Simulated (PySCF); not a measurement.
Species: In9P9 cluster started as three stacked hexagons, charge 0, multiplicity 1, gas phase. Level: CAM-B3LYP-D3(BJ)/def2-SVP // PBE0-D3(BJ)/def2-SVP (PySCF). The multiplicity was assumed; other spin states weren't computed. def2 core potentials replace the inner electrons of In. The geometry has D3h symmetry (within 0.05 Å) and had no frequency check at the DFT level, so a distortion to lower symmetry isn't ruled out. 1 Ha = 27.2114 eV.

Relaxed geometry of the parent:
```xyz
18

In     2.0280    -0.0040     2.4438
P      1.4165     2.4396     2.6598
In    -1.0059     1.7476     2.4515
P     -2.8164    -0.0031     2.6658
In    -1.0063    -1.7542     2.4475
P      1.4160    -2.4479     2.6524
P      2.8039     0.0010    -0.0052
In     1.2079     2.0909     0.0006
P     -1.4021     2.4259     0.0056
In    -2.4174     0.0004     0.0044
P     -1.4045    -2.4252    -0.0004
In     1.2064    -2.0903    -0.0047
In     2.0194     0.0028    -2.4520
P      1.4066     2.4468    -2.6581
In    -1.0152     1.7542    -2.4441
P     -2.8265     0.0039    -2.6555
In    -1.0161    -1.7479    -2.4482
P      1.4058    -2.4406    -2.6633
```

```
state (all at the geometry of the parent)  total energy (Ha)
-----------------------------------------  -----------------
parent, N electrons                              -4782.72612
N − 1 electrons                                  -4782.47824
N + 1 electrons                                  -4782.81653
```

The lowest singlet excitation (Tamm–Dancoff, same level and geometry) is 1.41 eV; the HOMO lies at -6.45 eV against the vacuum level. Excitations are Tamm–Dancoff values on a coarser integration grid. The basis has no diffuse functions, so Rydberg states are missing or too high.

Problem. Work out the vertical ionisation energy, the vertical electron affinity and the fundamental gap. How much is the lowest singlet exciton bound, and how far is −ε(HOMO) from the ionisation energy?

Solution. IE = E(N − 1) − E(N) = 0.24788 Ha = 6.75 eV. EA = E(N) − E(N + 1) = 0.09041 Ha = 2.46 eV. Both are measured against an electron at rest far away. Fundamental gap IE − EA = 4.29 eV. The basis has no diffuse functions, which puts the anion too high, so the affinity is too small and the gap too large. Exciton binding = fundamental gap − S1 = 4.29 − 1.41 = 2.88 eV for the lone molecule; screening in a film lowers it. IE − (−ε(HOMO)) = 6.75 − 6.45 = 0.30 eV, which is zero for the exact functional.
